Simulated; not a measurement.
Isomers of CH$_{9}$BSi$_{2}$, relaxed with PBE0-D4/def2-TZVP; electronic energies, one conformer each and not always the lowest. Functionals use def2-TZVPP; CBS adds triple-zeta CCSD(T) − MP2 to the MP2 limit of def2-TZVPP and def2-QZVPP.

Q: Order them by energy at frozen-core CCSD(T)/CBS, lowest first. (An estimate is asked.)
A. `B[SiH2]C[SiH3]`
B. `B[SiH](C)[SiH3]`
C. `C[SiH2]B[SiH3]`

A: B (0.0 kcal/mol), A (1.3 kcal/mol), C (4.0 kcal/mol).

Q: How do ωB97M-V, MP2/CBS(def2), PBE-D4, PBE0-D4 place them (kcal/mol, against `B[SiH](C)[SiH3]`)? (An estimate is asked.)

A: The calculation gave: 
```json
{"isomer": "`B[SiH2]C[SiH3]`", "ωB97M-V": "0.6", "MP2/CBS(def2)": "0.2", "PBE-D4": "5.6", "PBE0-D4": "4.1"}
{"isomer": "`C[SiH2]B[SiH3]`", "ωB97M-V": "3.7", "MP2/CBS(def2)": "4.5", "PBE-D4": "5.1", "PBE0-D4": "4.8"}
```

Wall-clock time of a run on species here: PBE0-D4/def2-TZVP vibrational analysis, 2.6 min. It ran on 4 threads of Arm Neoverse V1. Shared host; development build.
